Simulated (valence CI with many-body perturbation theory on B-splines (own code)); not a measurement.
**Es⁵⁹⁺: E2, M1 decay**

Level of theory: relativistic CI+MBPT: four valence electrons over a frozen Dirac-Fock core [Kr], radial functions for each j: 9 s, 9 p, 10 d, 8 f, 5 g, 3 h, 1 i, with the one-electron correlation potential Σ1 (screened to all orders), the two-electron term Σ2, the three-electron term Σ3, Breit, model QED; selected single and double excitations, second order for the rest (own B-spline code, finite nucleus).

No measured spectrum was set against this ion. As an estimate, large intervals hold to a few tenths of a per cent, small ones and those within an open d or f shell to about a per cent. The list stops below the first excitations out of the core. Only levels of the ground parity were solved; by the run's estimate the other parity begins above the list, which can be wrong where configurations are misplaced.

Lines 1 to 39 of 39 in falling wavelength, among levels below 1669100 cm⁻¹, chosen from the decays that carry over 1 % of a level's rate. Wavelengths and rates use the calculated energies. Electric multipoles are in the length gauge, E1 and E2 with the static RPA response of the core. S is in atomic units (e²a₀⁴ for E2 and M2, e²a₀⁶ for E3), for M1 in squared Bohr magnetons. Weak lines are less certain than strong ones. Lines between different terms over intervals too small for the method are left out, as are lines whose strength nearly cancels. The highest levels of a list are the least certain.

Levels are named by their leading jj configuration (3d3/2^4 stands for four electrons in 3d with j = 3/2), which in mixed levels can hold well under half, so a name can repeat and another be missing. Letters in brackets count levels of one name in rising energy.

```csv
λ vac (nm),Upper,Lower,Type,A (s⁻¹),S (a.u.)
740.5,(4d3/2^3 4d5/2) J=3,(4d3/2^3 4d5/2) J=2,M1,2.15e+01,2.27e+00
586.7,(4d3/2^2 4d5/2^2) J=6,(4d3/2^2 4d5/2^2) J=5,M1,3.16e+01,3.08e+00
324.4,(4d3/2^3 4d5/2) J=3,(4d3/2^3 4d5/2) J=4,M1,1.93e+02,1.71e+00
129.2,(4d3/2^3 4d5/2) J=2,(4d3/2^3 4d5/2) J=1,M1,4.63e+03,1.85e+00
114.9,(4d3/2^2 4d5/2^2) J=2 [d],(4d3/2^2 4d5/2^2) J=2 [c],M1,4.75e+03,1.34e+00
46.36,(4d3/2^2 4d5/2^2) J=2 [d],(4d3/2^2 4d5/2^2) J=3 [a],M1,5.60e+03,1.03e-01
39.11,(4d3/2^2 4d5/2^2) J=0 [b],(4d3/2^2 4d5/2^2) J=1,M1,6.54e+04,1.45e-01
16.99,(4d3/2^2 4d5/2^2) J=2 [a],(4d3/2^3 4d5/2) J=3,M1,1.94e+05,1.76e-01
16.60,(4d3/2^2 4d5/2^2) J=2 [a],(4d3/2^3 4d5/2) J=2,M1,1.57e+06,1.33e+00
16.42,(4d3/2^2 4d5/2^2) J=4 [a],(4d3/2^3 4d5/2) J=3,M1,6.25e+05,9.23e-01
16.24,(4d3/2^2 4d5/2^2) J=3 [a],(4d3/2^3 4d5/2) J=3,M1,3.51e+06,3.90e+00
15.89,(4d3/2^2 4d5/2^2) J=3 [a],(4d3/2^3 4d5/2) J=2,M1,2.46e+06,2.56e+00
15.63,(4d3/2^2 4d5/2^2) J=4 [a],(4d3/2^3 4d5/2) J=4,M1,5.43e+06,6.92e+00
15.61,(4d3/2^3 4d5/2) J=1,(4d3/2^4) J=0,M1,6.03e+06,2.55e+00
15.02,(4d3/2^2 4d5/2^2) J=5,(4d3/2^3 4d5/2) J=4,M1,2.87e+06,3.97e+00
14.92,(4d3/2^2 4d5/2^2) J=3 [b],(4d3/2^3 4d5/2) J=3,M1,8.68e+05,7.49e-01
14.85,(4d3/2^2 4d5/2^2) J=1,(4d3/2^3 4d5/2) J=2,M1,5.27e+06,1.92e+00
14.74,(4d3/2^2 4d5/2^2) J=4 [b],(4d3/2^3 4d5/2) J=3,M1,1.12e+06,1.19e+00
14.71,(4d3/2^2 4d5/2^2) J=2 [a],(4d3/2^3 4d5/2) J=1,M1,8.06e+06,4.76e+00
14.64,(4d3/2^2 4d5/2^2) J=6,(4d3/2^3 4d5/2) J=4,E2,2.30e+03,1.80e-03
14.64,(4d3/2^2 4d5/2^2) J=0 [a],(4d3/2^3 4d5/2) J=1,M1,1.28e+07,1.49e+00
14.63,(4d3/2^2 4d5/2^2) J=3 [b],(4d3/2^3 4d5/2) J=2,M1,9.06e+04,7.36e-02
14.59,(4d3/2^2 4d5/2^2) J=2 [b],(4d3/2^3 4d5/2) J=3,M1,3.94e+04,2.27e-02
14.31,(4d3/2^2 4d5/2^2) J=2 [b],(4d3/2^3 4d5/2) J=2,M1,1.56e+06,8.45e-01
14.27,(4d3/2^2 4d5/2^2) J=3 [b],(4d3/2^3 4d5/2) J=4,M1,2.70e+06,2.03e+00
14.10,(4d3/2^2 4d5/2^2) J=4 [b],(4d3/2^3 4d5/2) J=4,M1,1.59e+04,1.49e-02
13.93,(4d3/2^3 4d5/2) J=2,(4d3/2^4) J=0,E2,9.65e+03,2.26e-03
13.43,(4d3/2^2 4d5/2^2) J=2 [c],(4d3/2^3 4d5/2) J=3,M1,4.30e+06,1.93e+00
13.19,(4d3/2^2 4d5/2^2) J=2 [c],(4d3/2^3 4d5/2) J=2,M1,1.44e+06,6.13e-01
13.02,(4d3/2^2 4d5/2^2) J=4 [c],(4d3/2^3 4d5/2) J=3,M1,1.55e+06,1.14e+00
12.88,(4d3/2^2 4d5/2^2) J=2 [b],(4d3/2^3 4d5/2) J=1,M1,1.66e+05,6.58e-02
12.03,(4d3/2^2 4d5/2^2) J=2 [d],(4d3/2^3 4d5/2) J=3,M1,7.18e+04,2.31e-02
12.03,(4d3/2^2 4d5/2^2) J=2 [d],(4d3/2^3 4d5/2) J=3,E2,1.42e+04,1.59e-03
11.83,(4d3/2^2 4d5/2^2) J=2 [d],(4d3/2^3 4d5/2) J=2,M1,1.59e+05,4.90e-02
11.83,(4d3/2^2 4d5/2^2) J=2 [d],(4d3/2^3 4d5/2) J=2,E2,4.99e+03,5.17e-04
10.84,(4d3/2^2 4d5/2^2) J=2 [d],(4d3/2^3 4d5/2) J=1,M1,8.64e+03,2.04e-03
10.77,(4d3/2^2 4d5/2^2) J=0 [b],(4d3/2^3 4d5/2) J=2,E2,3.61e+04,4.66e-04
9.937,(4d3/2^2 4d5/2^2) J=0 [b],(4d3/2^3 4d5/2) J=1,M1,1.08e+06,3.91e-02
6.397,(4d3/2^2 4d5/2^2) J=2 [d],(4d3/2^4) J=0,E2,4.26e+03,2.04e-05
```

Run time: the run behind this needed 1.8 min of wall time on one thread of Intel Xeon 6975P-C (Granite Rapids). The host was shared with other jobs.
